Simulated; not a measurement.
Reactions of `CCC[SiH2]Cl`.

Gas-phase electronic energies from the program, PBE0-D4/def2-TZVP geometries. CCSD(T)/CBS adds triple-zeta CCSD(T) − MP2 to the extrapolated MP2 energy (def2 sets, frozen cores). This one scheme is used for every species. DFT in def2-TZVPP. Each species was taken in one conformer, which may not be the lowest.

| reaction | CCSD(T)/CBS(def2) (eV) |
| --- | --- |
| `CCC[SiH2]Cl` + `CC(C)CC(C)(C)C` → `CC(C)[SiH2]Cl` + `CCCCC(C)(C)C` | -0.02 |
| `CCC[SiH2]Cl` → `C[SiH2]CCCl` | 1.22 |
| `CCC[SiH2]Cl` → `CCC` + `[SiH]Cl` | 2.04 |
| `CCC[SiH2]Cl` + H₂O → `OCC[SiH2]Cl` + CH₄ | ? |
| `CCC[SiH2]Cl` + `C=C[SiH](O)O` → `O[SiH](O)[SiH2]Cl` + `C=CCCC` | 0.58 |
| `CCC[SiH2]Cl` + `C=CNC` → `C=CN(C)[SiH2]Cl` + `CCC` | -0.77 |
| `CCC[SiH2]Cl` + `C=CN[SiH3]` → `C=CN([SiH3])[SiH2]Cl` + `CCC` | ? |
| `CCC[SiH2]Cl` + `CO[SiH](O)Cl` → `O[SiH](Cl)O[SiH2]Cl` + `CCCC` | -1.83 |

(1) Fill in the missing values. (Best estimate.)

Largest T1 diagnostic: 0.013, for `[SiH]Cl`.

Results:

(1) The program gave: `CCC[SiH2]Cl` + H₂O → `OCC[SiH2]Cl` + CH₄: +0.43 eV; `CCC[SiH2]Cl` + `C=CN[SiH3]` → `C=CN([SiH3])[SiH2]Cl` + `CCC`: -0.58 eV.

Wall times of runs on species here: PBE0-D4/def2-TZVP vibrational analysis (11 runs), 0.8 s to 3.6 min each. They ran on 2 to 4 threads of various AMD EPYC and Arm Neoverse processors (where recorded), plus one NVIDIA H100 GPU for 2 of the runs. Some shared hosts and GPUs; development build.
